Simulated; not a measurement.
The gradient vanishes at this geometry of C2H9ClSi2 (point group C1).

```xyz
14

C     -0.2718     1.5554     0.1244
C      0.1019     0.0905     0.4401
Si    -1.4089    -1.0508     0.3228
Si     1.5026    -0.5496    -0.6328
Cl     3.1955     0.6399    -0.4043
H      0.5934     2.2248     0.2405
H     -0.6349     1.6622    -0.9093
H     -1.0679     1.9194     0.7914
H      0.4585     0.0081     1.4838
H     -1.0588    -2.4523     0.7129
H     -2.4844    -0.5476     1.2348
H     -1.9431    -1.0605    -1.0757
H      1.1301    -0.4996    -2.0785
H      1.8880    -1.9400    -0.2502
```
Charge 0, spin multiplicity 1.

### Question
Minimum or saddle, according to PBE/def2-TZVP, restricted as run?

### Answer
Minimum. Vibrational wavenumbers (cm⁻¹): 43, 100, 114, 176, 190, 241, 252, 497, 538, 540, 605, 656, 702, 752, 826, 887, 910, 915, 917, 949, 987, 1015, 1087, 1220, 1361, 1445, 1453, 2153, 2161, 2166, 2169, 2180, 2954, 2961, 3027, 3032.
